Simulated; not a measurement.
Cn0.7+, configuration [Rn] 5f14 6d10 7s1.3 (fractional occupations, a model configuration).

Method: Dirac Kohn-Sham, PBE, spin-unpolarised, spherical densities, point nucleus; computed with a radial shooting solver on a logarithmic mesh with Libxc functionals.

Energy parts (eV):
total: -1293197.25
kinetic: 1894860.12
electron-nucleus: -3628533.42
Hartree: 459698.17
exchange-correlation: -19222.11

Orbitals (lengths in bohr, moments of r in powers of bohr; <r^-3> diverges for s and p1/2; r(max) is where P^2 peaks; r(90%) holds 90 % of the orbital's charge):
| orbital | occ. | eigenvalue (eV) | <r^-3> | r(max) | r(90%) |
|---|---|---|---|---|---|
| 1s1/2 | 2 | -192969.3 | - | 0.005187 | 0.0186 |
| 2s1/2 | 2 | -39219.90 | - | 0.03435 | 0.0647 |
| 2p1/2 | 2 | -37966.10 | - | 0.02249 | 0.0548 |
| 2p3/2 | 4 | -27057.85 | 74070 | 0.03458 | 0.0728 |
| 3s1/2 | 2 | -10494.11 | - | 0.09920 | 0.158 |
| 3p1/2 | 2 | -9943.507 | - | 0.09052 | 0.151 |
| 3p3/2 | 4 | -7305.079 | 20130 | 0.1139 | 0.184 |
| 3d3/2 | 4 | -6541.280 | 3648 | 0.08612 | 0.163 |
| 3d5/2 | 6 | -6093.945 | 2427 | 0.09180 | 0.171 |
| 4s1/2 | 2 | -2994.060 | - | 0.2200 | 0.327 |
| 4p1/2 | 2 | -2736.584 | - | 0.2150 | 0.326 |
| 4p3/2 | 4 | -1985.425 | 5903 | 0.2578 | 0.387 |
| 4d3/2 | 4 | -1614.298 | 1046 | 0.2438 | 0.383 |
| 4d5/2 | 6 | -1493.952 | 670.5 | 0.2547 | 0.399 |
| 4f5/2 | 6 | -1006.908 | 182.4 | 0.2082 | 0.381 |
| 4f7/2 | 8 | -971.5324 | 165.1 | 0.2129 | 0.388 |
| 5s1/2 | 2 | -776.3222 | - | 0.4388 | 0.636 |
| 5p1/2 | 2 | -663.9410 | - | 0.4440 | 0.653 |
| 5p3/2 | 4 | -449.3716 | 1678 | 0.5246 | 0.774 |
| 5d3/2 | 4 | -294.0868 | 268.5 | 0.5423 | 0.833 |
| 5d5/2 | 6 | -263.9664 | 168.3 | 0.5648 | 0.870 |
| 5f5/2 | 6 | -81.2850 | 33.68 | 0.6084 | 1.06 |
| 5f7/2 | 8 | -74.9798 | 29.91 | 0.6208 | 1.09 |
| 6s1/2 | 2 | -142.5621 | - | 0.8708 | 1.30 |
| 6p1/2 | 2 | -102.9034 | - | 0.9176 | 1.41 |
| 6p3/2 | 4 | -58.7915 | 318.9 | 1.115 | 1.76 |
| 6d3/2 | 4 | -16.3890 | 30.56 | 1.346 | 2.48 |
| 6d5/2 | 6 | -13.1440 | 17.37 | 1.433 | 2.72 |
| 7s1/2 | 1.3 | -15.3270 | - | 2.038 | 3.44 |

The highest occupied level is 6d5/2 at -13.144 eV. The density falls to 0.001 e/bohr^3 at r = 4.09 bohr. Summed over all electrons, <r^2> = 71.17 bohr^2, which gives a Langevin (diamagnetic) susceptibility term of -56.4 x 10^-6 cm^3/mol.

The run behind this needed 0.26 s (wall time) on one thread (processor not recorded).
